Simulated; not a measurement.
Reaction (formal hydrolysis of a B–C bond): `NBC(F)F` + H₂O → `NBO` + difluoromethane

Computed with an electronic-structure code on PBE0-D4/def2-TZVP structures; ΔE is electronic, products minus reactants. CCSD(T)/CBS adds triple-zeta CCSD(T) − MP2 to the extrapolated MP2 energy (def2 sets, frozen cores). This one scheme is used for every species. DFT in def2-TZVPP. B3LYP here is the variant with VWN-RPA as its local correlation; programs differ in this. HSE06 is defined as in plane-wave codes. One conformer a species, not always the lowest.

(1) Is it downhill or uphill in electronic energy at CCSD(T)/CBS, and by how much? (Best estimate.)

(2) What do these levels give: B3LYP-D4, HSE06-D4, B2PLYP, r2SCANh, HF/def2-QZVPP, CCSD/CBS(def2)? (Estimate.)

(3) What do rigid-rotor, harmonic-oscillator terms from PBE0-D4/def2-TZVP frequencies (298.15 K, 1 bar) make of the CCSD(T)/CBS value? (Estimate.)

Largest T1 diagnostic among the species: 0.013.

Answers

(1) The calculation gave: Downhill: ΔE = -115.8 kJ/mol.

(2) The program gave: B3LYP-D4 -120.2, HSE06-D4 -118.2, B2PLYP -124.2, r2SCANh -122.9, HF/def2-QZVPP -139.6, CCSD/CBS(def2) -117.9 kJ/mol.

(3) Computed: ΔZPE = +7.6 kJ/mol, ΔH = -111.4 kJ/mol, ΔS = 8 J/(mol·K), ΔG = -113.7 kJ/mol.

The D4 term adds +4.2 kJ/mol with B3LYP and +2.3 kJ/mol with PBE0; it sums over pairs of atoms, weighted by their polarisabilities, and B3LYP, whose exchange is more repulsive, gets the larger term. Leaving LDA and LC-ωPBE aside and taking each functional with its dispersion term where it has one, the values, not all of them listed here, spread over 14.9 kJ/mol, from BHLYP-D4 to revPBE-D4. From BLYP to BHLYP (50 % exact exchange), in def2-TZVPP and without D4, ΔE moves by −7.6 kJ/mol.

Wall times of runs on species here (3 to 9 atoms): PBE-D4/def2-TZVPP single point (4 runs), 0.25 to 3.4 s each; BHLYP-D4/def2-TZVPP single point (4 runs), 0.25 to 3.7 s each; PBE0-D4/def2-TZVP relaxation (4 runs), 0.8 to 46 s each; PBE0-D4/def2-TZVP vibrational analysis (4 runs), 0.8 s to 2.5 min each. They ran on 2 threads of Arm Neoverse V1 (where recorded). Some hosts were shared with other jobs. The program was a development build.
